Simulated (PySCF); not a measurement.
# Electronic absorption of C4H10OSi2

Compound: C4H10OSi2.
SMILES: `C([C@@H]1C[Si@H]([SiH2]1)O)=C`

Method used: PySCF 2.14.0, density-fitted response routines, TDDFT CAM-B3LYP/def2-SVPD, vertical, gas phase, core orbitals frozen in the response. The structure is a single GFN2-xTB conformer in the gas phase; no vibrational or solvent corrections. Torsions of this conformer, `[CH2:1]=[CH:2][C@@H:3]1[CH2:4][Si@@H:5]([OH:6])[SiH2:7]1`: C1–C2–C3–C4 -138°, H–O6–Si5–C4 47°.

| state | E (eV) | ν̃ (cm⁻¹) | f | main configurations (H = HOMO, L = LUMO) |
| --- | --- | --- | --- | --- |
| S1 | 5.28 | 42570 | 0.016 | H→L (79%) |
| S2 | 5.61 | 45230 | 0.0076 | H-1→L (85%) |
| S3 | 6.17 | 49730 | 0.111 | H→L+1 (79%), H→L+2 (13%) |
| S4 | 6.45 | 52030 | 0.041 | H-1→L+1 (70%) |
| S5 | 6.51 | 52490 | 0.135 | H→L+2 (49%), H-2→L (25%) |
| S6 | 6.67 | 53780 | 0.017 | H-2→L (55%), H→L+2 (19%) |
| S7 | 6.76 | 54540 | 0.153 | H→L+3 (76%) |
| S8 | 6.96 | 56100 | 0.044 | H-1→L+2 (67%), H→L+4 (8%) |

Triplets (Tamm–Dancoff): T1 4.22 eV, H→L+1 (31%), H→L+4 (19%), H→L (12%); T2 4.73 eV, H-1→L (47%), H→L (30%); T3 5.27 eV, H-1→L (41%), H→L (32%), H-2→L (9%).

The lowest singlet lies at 5.28 eV (235 nm, ultraviolet) and is weak; its leading configuration is HOMO→LUMO (79%). The most intense listed level is S7 at 6.76 eV (183 nm, f = 0.153), 1.48 eV above S1. Löwdin shares by element: HOMO carbon 62% or more, silicon 14% or more (atoms not listed hold the other 23%); LUMO silicon 47%, oxygen 12%, carbon 7% or more (atoms not listed hold the other 34%). Orbital energies (eV): HOMO-3 -10.72, HOMO-2 -9.48, HOMO-1 -8.78, HOMO -8.04, LUMO 0.22, LUMO+1 0.92, LUMO+2 1.02. Of the 8 states listed, 7 reach f = 0.01 and none stays under 0.0005. The listed states span 1.68 eV, and the widest gap between neighbours is 0.56 eV (S2 to S3). The window holds the lowest 8 singlets.

Timing: the TDDFT CAM-B3LYP/def2-SVPD run behind this (17 atoms in its input) took 2.1 min (wall time) on one thread of Intel Xeon at 2.5 GHz, with a peak memory of 1 GiB. The host was shared, so the time is rough.
